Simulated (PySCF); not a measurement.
C₆H₁₄B, charge +1, singlet, at the geometry of the source list (a state made from the parent by changing its charge); DF-PBE0/LANL2DZ run with PySCF.

PySCF was given this input:
```python
from pyscf import gto, scf, dft

mol = gto.M(
    atom='''
C    -1.156500    1.727400    0.338100
C    -1.164100    1.343300   -0.968900
B     0.077700    0.208200   -0.116500
C    -0.430500   -1.165400    0.363400
C    -1.909800   -1.551000    0.264100
C     1.540000    0.641700   -0.360400
C     2.630500   -0.280800    0.201000
H    -0.561900    2.562100    0.681200
H    -1.838100    1.303900    1.062400
H    -0.625000    1.911000   -1.714300
H    -1.906600    0.650700   -1.343400
H     0.163000   -1.961400   -0.102500
H    -0.132400   -1.244400    1.422400
H    -2.210900   -1.649600   -0.776800
H    -2.075000   -2.513600    0.741400
H    -2.561200   -0.827900    0.748100
H     1.707300    0.705700   -1.446100
H     1.735000    1.664100   -0.019200
H     3.613800    0.111400   -0.038700
H     2.548800   -0.355900    1.279900
H     2.555600   -1.279300   -0.215400
''',
    basis='lanl2dz',
    charge=1,
    spin=0,
    verbose=4,
)

mf = dft.RKS(mol)
mf.xc = 'pbe0'
mf = mf.density_fit(auxbasis='def2-universal-jkfit')
mf.kernel()
mf.analyze()
```

It wrote (shortened):

```
PySCF version 2.14.0

[INPUT] verbose = 4
[INPUT] num. atoms = 21
[INPUT] num. electrons = 54
[INPUT] charge = 1
[INPUT] spin (= nelec alpha-beta = 2S) = 0
[INPUT] symmetry False subgroup None
[INPUT] Mole.unit = angstrom
[INPUT] Symbol           X                Y                Z      unit          X                Y                Z       unit  Magmom
[INPUT]  1 C     -1.156500000000   1.727400000000   0.338100000000 AA   -2.185468263059   3.264312907574   0.638916402715 Bohr   0.0
[INPUT]  2 C     -1.164100000000   1.343300000000  -0.968900000000 AA   -2.199830181606   2.538469103128  -1.830955642091 Bohr   0.0
[INPUT]  3 B      0.077700000000   0.208200000000  -0.116500000000 AA    0.146831719879   0.393440979134  -0.220153093512 Bohr   0.0
[INPUT]  4 C     -0.430500000000  -1.165400000000   0.363400000000 AA   -0.813527096625  -2.202286825568   0.686726473667 Bohr   0.0
[INPUT]  5 C     -1.909800000000  -1.551000000000   0.264100000000 AA   -3.608998952694  -2.930965219200   0.499076669498 Bohr   0.0
[INPUT]  6 C      1.540000000000   0.641700000000  -0.360400000000 AA    2.910178231830   1.212637254133  -0.681057295293 Bohr   0.0
[INPUT]  7 C      2.630500000000  -0.280800000000   0.201000000000 AA    4.970924570668  -0.530635095778   0.379834951038 Bohr   0.0
[INPUT]  8 H     -0.561900000000   2.562100000000   0.681200000000 AA   -1.061837109393   4.841667303748   1.287281436054 Bohr   0.0
[INPUT]  9 H     -1.838100000000   1.303900000000   1.062400000000 AA   -3.473505589563   2.464013893820   2.007645034738 Bohr   0.0
[INPUT] 10 H     -0.625000000000   1.911000000000  -1.714300000000 AA   -1.181078827853   3.611266624044  -3.239557495342 Bohr   0.0
[INPUT] 11 H     -1.906600000000   0.650700000000  -1.343400000000 AA   -3.602951829096   1.229644789254  -2.538658075741 Bohr   0.0
[INPUT] 12 H      0.163000000000  -1.961400000000  -0.102500000000 AA    0.308025358304  -3.706508820722  -0.193696927768 Bohr   0.0
[INPUT] 13 H     -0.132400000000  -1.244400000000   1.422400000000 AA   -0.250199738892  -2.351575189409   2.687946439581 Bohr   0.0
[INPUT] 14 H     -2.210900000000  -1.649600000000  -0.776800000000 AA   -4.177995488801  -3.117292215083  -1.467939253562 Bohr   0.0
[INPUT] 15 H     -2.075000000000  -2.513600000000   0.741400000000 AA   -3.921181708473  -4.750015586707   1.401042948753 Bohr   0.0
[INPUT] 16 H     -2.561200000000  -0.827900000000   0.748100000000 AA   -4.839966550236  -1.564504258527   1.413704113787 Bohr   0.0
[INPUT] 17 H      1.707300000000   0.705700000000  -1.446100000000 AA    3.226329412470   1.333579726106  -2.732732948734 Bohr   0.0
[INPUT] 18 H      1.735000000000   1.664100000000  -0.019200000000 AA    3.278674826120   3.144693243889  -0.036282741592 Bohr   0.0
[INPUT] 19 H      3.613800000000   0.111400000000  -0.038700000000 AA    6.829092268953   0.210515490277  -0.073132401021 Bohr   0.0
[INPUT] 20 H      2.548800000000  -0.355900000000   1.279900000000 AA    4.816533946291  -0.672553527733   2.418660466831 Bohr   0.0
[INPUT] 21 H      2.555600000000  -1.279300000000  -0.215400000000 AA    4.829384083938  -2.417526631156  -0.407047007231 Bohr   0.0

nuclear repulsion = 293.189998571502
number of shells = 63
number of NR pGTOs = 231
number of NR cGTOs = 91
basis = lanl2dz
ecp = {}

******** <class 'pyscf.df.df_jk.DFRKS'> ********
method = DFRKS
initial guess = minao
damping factor = 0
level_shift factor = 0
DIIS = <class 'pyscf.scf.diis.CDIIS'>
diis_start_cycle = 1
diis_space = 8
diis_damp = 0
SCF conv_tol = 1e-09
SCF conv_tol_grad = None
SCF max_cycles = 50
direct_scf = False
XC library pyscf.dft.libxc version 7.1.2
    S. Lehtola, C. Steigemann, M. J. T. Oliveira, and M. A. L. Marques,  SoftwareX 7, 1–5 (2018)
XC functionals = pbe0
    C. Adamo and V. Barone,  J. Chem. Phys. 110, 6158 (1999)
    M. Ernzerhof and G. E. Scuseria,  J. Chem. Phys. 110, 5029 (1999)
radial grids:
    Treutler-Ahlrichs [JCP 102, 346 (1995); DOI:10.1063/1.469408] (M4) radial grids

becke partition: Becke, JCP 88, 2547 (1988); DOI:10.1063/1.454033
pruning grids: <function nwchem_prune>
grids dens level: 3
symmetrized grids: False
atomic radii adjust function: <function treutler_atomic_radii_adjust>
small_rho_cutoff = 0
Set gradient conv threshold to 3.16228e-05
Initial guess from minao.
tot grids = 236072
******** <class 'pyscf.df.df.DF'> ********
auxbasis = def2-universal-jkfit
init E= -261.993041096011
  HOMO = -0.352814589837406  LUMO = -0.170710380873233  gap/eV = 4.95531
cycle= 1 E= -261.187260880221  delta_E= 0.806  |g|= 0.41  |ddm|= 4.13
  HOMO = -0.457483308950935  LUMO = -0.338045646785488  gap/eV = 3.25006
cycle= 2 E= -261.177042049055  delta_E= 0.0102  |g|= 0.452  |ddm|= 1.07
  HOMO = -0.494304186039115  LUMO = -0.31235812097349  gap/eV = 4.95100
cycle= 3 E= -261.237718469933  delta_E= -0.0607  |g|= 0.0344  |ddm|= 0.538
  HOMO = -0.492488144374438  LUMO = -0.313946876872012  gap/eV = 4.85836
cycle= 4 E= -261.237934396693  delta_E= -0.000216  |g|= 0.0228  |ddm|= 0.0613
  HOMO = -0.492193592562651  LUMO = -0.312420583020866  gap/eV = 4.89187
cycle= 5 E= -261.238080481619  delta_E= -0.000146  |g|= 0.00474  |ddm|= 0.0267
  HOMO = -0.492131534562684  LUMO = -0.312067739404189  gap/eV = 4.89979
cycle= 6 E= -261.238086583993  delta_E= -6.1e-06  |g|= 0.00125  |ddm|= 0.00611
  HOMO = -0.492153804328901  LUMO = -0.312258687699174  gap/eV = 4.89520
cycle= 7 E= -261.238087054817  delta_E= -4.71e-07  |g|= 0.000148  |ddm|= 0.00161
  HOMO = -0.49216278439729  LUMO = -0.312276864466041  gap/eV = 4.89495
cycle= 8 E= -261.238087060708  delta_E= -5.89e-09  |g|= 6.84e-05  |ddm|= 0.000249
  HOMO = -0.492159154396361  LUMO = -0.312273065842184  gap/eV = 4.89495
cycle= 9 E= -261.238087062153  delta_E= -1.45e-09  |g|= 8.33e-06  |ddm|= 9.2e-05
  HOMO = -0.492159422534462  LUMO = -0.312273216326947  gap/eV = 4.89495
cycle= 10 E= -261.238087062182  delta_E= -2.83e-11  |g|= 3.57e-06  |ddm|= 2.17e-05
  HOMO = -0.492159296744958  LUMO = -0.312273514909683  gap/eV = 4.89494
Extra cycle  E= -261.238087062186  delta_E= -4.21e-12  |g|= 3.92e-06  |ddm|= 9.14e-06
converged SCF energy = -261.238087062186
**** SCF Summaries ****
Total Energy =                        -261.238087062185798
Nuclear Repulsion Energy =             293.189998571501576
One-electron Energy =                 -920.213270506435833
Two-electron Energy =                  365.785184872748459
Two-electron Coulomb Energy =          407.019296614015673
DFT Exchange-Correlation Energy =      -41.234111741267228
HOMO-LUMO gap [eV] =                     4.894941449029173
**** MO energy ****
MO #1   energy= -10.4962163221104  occ= 2
MO #2   energy= -10.4808088497592  occ= 2
MO #3   energy= -10.3856533091272  occ= 2
MO #4   energy= -10.3847023014319  occ= 2
MO #5   energy= -10.3701940377104  occ= 2
MO #6   energy= -10.3583225053143  occ= 2
MO #7   energy= -7.03130801753157  occ= 2
MO #8   energy= -1.06470254658847  occ= 2
MO #9   energy= -0.956139859063532 occ= 2
MO #10  energy= -0.938998523199358 occ= 2
MO #11  energy= -0.842176693675045 occ= 2
MO #12  energy= -0.814010371016556 occ= 2
MO #13  energy= -0.79919562119389  occ= 2
MO #14  energy= -0.727544059543914 occ= 2
MO #15  energy= -0.689264293981913 occ= 2
MO #16  energy= -0.66008677006033  occ= 2
MO #17  energy= -0.629789059081469 occ= 2
MO #18  energy= -0.614239220633798 occ= 2
MO #19  energy= -0.608398805083878 occ= 2
MO #20  energy= -0.595355064855412 occ= 2
MO #21  energy= -0.583095354370233 occ= 2
MO #22  energy= -0.540653717221755 occ= 2
MO #23  energy= -0.533551629532826 occ= 2
MO #24  energy= -0.519434866633123 occ= 2
MO #25  energy= -0.512429308720683 occ= 2
MO #26  energy= -0.502417221833789 occ= 2
MO #27  energy= -0.492159296744958 occ= 2
MO #28  energy= -0.312273514909683 occ= 0
MO #29  energy= -0.134483307313229 occ= 0
MO #30  energy= -0.0972988239258987 occ= 0
MO #31  energy= -0.0678127234305668 occ= 0
MO #32  energy= -0.0655272012468999 occ= 0
MO #33  energy= -0.0552833504240946 occ= 0
MO #34  energy= -0.0489089701367309 occ= 0
MO #35  energy= 0.00287933459555467 occ= 0
 ** Mulliken pop on meta-lowdin orthogonal AOs  **
 ** Mulliken pop  **
 ** Mulliken atomic charges  **
charge of    0C =     -0.05656
charge of    1C =     -0.12673
charge of    2B =      0.31626
charge of    3C =     -0.29814
charge of    4C =     -0.32659
charge of    5C =     -0.29614
charge of    6C =     -0.31807
charge of    7H =      0.17946
charge of    8H =      0.17972
charge of    9H =      0.17971
charge of   10H =      0.18413
charge of   11H =      0.16333
charge of   12H =      0.17111
charge of   13H =      0.11817
charge of   14H =      0.14265
charge of   15H =      0.10431
charge of   16H =      0.16446
charge of   17H =      0.13894
charge of   18H =      0.13705
charge of   19H =      0.12101
charge of   20H =      0.12192

WARN: System has nonzero charge 1; the dipole moment is origin-dependent.
Location of origin: [0. 0. 0.]

Dipole moment(X, Y, Z, Debye): -1.89351,  3.23094, -0.59600
```
